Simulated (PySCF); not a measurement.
## Magnetisability: `O=C[C@@H]1C=COC1=O`, C$_{5}$H$_{4}$O$_{3}$

Geometry:
```csv
atom,x (Å),y (Å),z (Å)
O1,2.305,-0.675,0.436
C2,1.217,-1.163,0.401
C3,0.015,-0.570,-0.313
C4,0.225,0.777,-0.922
C5,-0.570,1.636,-0.297
O6,-1.348,1.051,0.675
C7,-1.074,-0.266,0.731
O8,-1.595,-1.033,1.481
H9,0.967,-2.109,0.912
H10,-0.356,-1.327,-1.011
H11,0.931,0.986,-1.699
H12,-0.715,2.692,-0.422
```

Theory: GIAO HF/pcSseg-1 magnetisability, rotational g tensor and spin-rotation constants, non-relativistic, gas phase in PySCF. Geometry: GFN2-xTB.

**Question.** How diamagnetic is it, and how anisotropic?

**Answer.** Isotropic -828 × 10⁻³⁰ J/T², or -49.9 × 10⁻⁶ cm³/mol; principal values -1017, -814, -653 × 10⁻³⁰ J/T², anisotropy 316 × 10⁻³⁰ J/T² (root of half the summed squared differences of the principal values). The susceptibility is in cgs units.

**Question.** Split it along the inertial axes a, b, c into diamagnetic and paramagnetic parts about the centre of mass, with the quadrupole moment.

**Answer.** 
```
axis  χ (10⁻⁶ cm³/mol)  diamagnetic (10⁻⁶ cm³/mol)  paramagnetic (10⁻⁶ cm³/mol)  summed x² of all electrons (Å²)  quadrupole Θ (D Å)
   a             -48.5                      -440.5                        392.0                            122.7              -10.06
   b             -41.1                      -615.1                        574.0                             81.6               +4.32
   c             -60.1                      -866.6                        806.5                             22.3               +5.74
```
Anisotropies 2χaa − χbb − χcc = +4.1 and 2χbb − χaa − χcc = +26.5 × 10⁻⁶ cm³/mol. Θ is traceless in Buckingham's convention.

**Question.** And the rotational g tensor?

**Answer.** 
| axis | rotational constant (GHz) | g | nuclear part | electronic part |
| --- | --- | --- | --- | --- |
| a | 3.3088 | -0.0475 | 0.5618 | -0.6093 |
| b | 2.1187 | -0.0463 | 0.5251 | -0.5714 |
| c | 1.4550 | -0.0193 | 0.5319 | -0.5513 |

Asymmetric top; isotopes 12C, 1H, 16O; no vibrational averaging.

The PySCF run behind this (12 atoms in its input) took 9.7 s (wall time) on one thread of Arm Neoverse V1, with a peak memory of 0.76 GiB. The host was shared with other jobs.
